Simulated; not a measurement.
Cf2+, configuration [Rn] 5f9 6d1 (not the ground configuration). All-electron calculation, scalar-relativistic Kohn-Sham, SCAN, spin-polarised, spherical densities, finite nucleus; open shells are filled with parallel spins first (spin-orbit coupling, left out, can overturn this in heavy ions); meta-GGA in the generalised Kohn-Sham scheme; Fermi nuclear charge, rms radius 5.84 fm (estimated from 0.836 A^(1/3) + 0.57 fm). Program: a radial shooting solver on a logarithmic mesh with Libxc functionals.

Unscreened Slater integrals over Kohn-Sham orbitals (hartree). They are taken over the spin-up orbitals.

F0(6d,6d): 0.36541
F2(6d,6d): 0.19439
F4(6d,6d): 0.12921
F0(6d,5f): 0.45305
F2(6d,5f): 0.14286
F4(6d,5f): 0.074520
G1(6d,5f): 0.077483
G3(6d,5f): 0.058689
G5(6d,5f): 0.044367
F0(6d,6p): 0.42763
F2(6d,6p): 0.20195
G1(6d,6p): 0.21959
G3(6d,6p): 0.13756
F0(6d,6s): 0.44689
G2(6d,6s): 0.10336
F0(5f,5f): 0.80824
F2(5f,5f): 0.39946
F4(5f,5f): 0.26028
F6(5f,5f): 0.19093
F0(5f,6p): 0.63061
F2(5f,6p): 0.27495
G2(5f,6p): 0.17803
G4(5f,6p): 0.13137
F0(5f,6s): 0.73403
G3(5f,6s): 0.22695
F0(6p,6p): 0.55497
F2(6p,6p): 0.30414
F0(6p,6s): 0.60950
G1(6p,6s): 0.37467
F0(6s,6s): 0.69289

Derived for the open shells (J is the average intra-shell exchange parameter used in DFT+U). 5f: F4/F2 = 0.652, F6/F2 = 0.478, J = (286 F2 + 195 F4 + 250 F6)/6435 = 0.03306 hartree. 6d: Racah B = F2/49 - 5 F4/441 = 0.002502 hartree, C = 35 F4/441 = 0.01025 hartree, C/B = 4.10, F4/F2 = 0.665, J = (F2 + F4)/14 = 0.02311 hartree.

Time and hardware: the calculation behind this took 0.37 s of wall time on one thread (processor not recorded).
